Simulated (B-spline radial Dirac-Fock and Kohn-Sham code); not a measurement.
Kohn-Sham estimates against Dirac-Fock for the levels of Rn⁶⁺

System: radon as Rn⁶⁺, configuration [Xe] 4f14 5d10 6s2.

The density-functional columns are spherical, spin-unpolarised Dirac-Kohn-Sham results without Breit or QED terms: −ε is minus the orbital energy of the initial state and ΔSCF the difference of two total energies. The reference in the last column comes from Dirac-Fock (average of configuration) total-energy differences with a finite nucleus, the Breit interaction including its frequency dependence, and self-energy and vacuum-polarisation corrections. All numbers are from a radial finite-basis atomic code, in eV; a selection of levels is shown. The Kohn-Sham columns are given as differences from the reference. For the 1s level of heavy atoms much of the gap between ΔSCF and the reference is the Breit and QED part, -581.7 eV here; for other levels the error of the functional can be larger.

```
     level  PBE −ε − DF  PBE ΔSCF − DF  LDA −ε − DF  LDA ΔSCF − DF  Dirac-Fock
    K (1s)        -46.5         +650.2       -121.0         +573.1     98474.0
   L1 (2s)       -170.7          -37.2       -182.3          -48.4     18136.5
L2 (2p1/2)       -113.8          +59.6       -119.3          +54.2     17411.6
L3 (2p3/2)       -145.3           -5.0       -148.0           -7.5     14692.7
   M1 (3s)       -104.9          -62.7       -107.9          -65.5      4564.1
M2 (3p1/2)        -84.8          -39.2        -86.0          -40.3      4238.7
M3 (3p3/2)        -85.9          -45.7        -86.3          -45.9      3617.7
M4 (3d3/2)        -63.0          -14.9        -62.7          -14.5      3095.7
M5 (3d5/2)        -65.3          -19.0        -64.9          -18.6      2967.7
   N1 (4s)        -62.3          -41.4        -63.7          -42.8      1179.2
N2 (4p1/2)        -53.4          -32.5        -54.1          -33.1      1035.3
N3 (4p3/2)        -52.5          -33.0        -53.2          -33.6       878.0
N4 (4d3/2)        -39.4          -20.0        -39.4          -19.9       645.6
N5 (4d5/2)        -39.3          -20.2        -39.3          -20.2       616.3
N6 (4f5/2)        -19.8           -0.6        -19.3            0.0       310.5
N7 (4f7/2)        -20.1           -1.0        -19.5           -0.5       303.7
   O1 (5s)        -24.3          -12.2        -23.9          -11.8       295.2
O2 (5p1/2)        -19.0           -7.3        -18.6           -6.9       240.9
O3 (5p3/2)        -19.1           -8.2        -19.0           -8.1       208.2
O4 (5d3/2)         -9.1           +0.8         -8.8           +1.1       127.1
O5 (5d5/2)         -9.1           +0.6         -8.9           +0.8       122.6
   P1 (6s)         -3.2           +3.4         -2.6           +4.0       88.23
```

For the outermost level NIST gives 88 ± 2 eV (theoretical); the differences from it are PBE −ε -2.95, PBE ΔSCF +3.63, LDA −ε -2.36, LDA ΔSCF +4.24, Dirac-Fock +0.23 eV.

Values without a named source are computed, but for edge energies of neutral atoms, which are taken from tables.
